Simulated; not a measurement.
Reactions of CH7AlBFSi (`CB(F)[SiH2][AlH2]`).

Computed with an electronic-structure code on PBE0-D4/def2-TZVP structures; ΔE is electronic, products minus reactants. CCSD(T)/CBS is the MP2 limit (def2-TZVPP, def2-QZVPP) plus CCSD(T) − MP2 in def2-TZVPP, frozen cores. This one scheme is used for every species. For Se outer-core shells are correlated without core-valence functions, which leaves a few kJ/mol of doubt a bond. Scalar relativity is left out up to krypton. One conformer a species, not always the lowest. Close contacts that the SMILES don't draw, and that count in the energies: H···Al 1.82 Å in `[AlH2][SiH2][O][AlH][SiH3]`.

Task: Order these by ΔE at CCSD(T)/CBS, lowest first. (An estimate is asked.)
A. `CB(F)[SiH2][AlH2]` + `[OH][AlH][SiH3]` → `[AlH2][SiH2][O][AlH][SiH3]` + `CBF`
B. `CB(F)[SiH2][AlH2]` + `COCS` → `[AlH2][CH2]OCS` + `CB(F)[SiH3]`
C. `CB(F)[SiH2][AlH2]` + H–F → `CB(F)F` + `[AlH2][SiH3]`
D. `CB(F)[SiH2][AlH2]` + `[CH3][AlH][OH]` → `[CH3][Al]([OH])[AlH2]` + `CB(F)[SiH3]`
E. `CB(F)[SiH2][AlH2]` + `C[SeH]` → `C[Se][AlH2]` + `CB(F)[SiH3]`
F. `CB(F)[SiH2][AlH2]` + H₂S → `[AlH2][SiH2]S` + `CBF`
G. `CB(F)[SiH2][AlH2]` + `C[Si](O)(F)F` → `C[Si](F)(F)[O][AlH2]` + `CB(F)[SiH3]`
H. `CB(F)[SiH2][AlH2]` + `C=O` → `CB(F)C=O` + `[AlH2][SiH3]`

Result: C (-172.3 kJ/mol), A (-161.8 kJ/mol), G (-152.5 kJ/mol), E (-111.5 kJ/mol), F (-70.4 kJ/mol), H (-2.4 kJ/mol), D (+15.8 kJ/mol), B (+32.4 kJ/mol).

Largest T1 diagnostic: 0.015, for `C=O`.

Wall-clock times of runs on species here (2 to 13 atoms): PBE0-D4/def2-TZVPP single point (20 runs), 0.15 to 7 s each; PBE0-D4/def2-TZVP vibrational analysis (16 runs), 1.2 s to 5 min each. They ran on 2 to 4 threads of various AMD EPYC, Arm Neoverse and Intel Xeon processors (where recorded). Some hosts were shared with other jobs. The program was a development build.
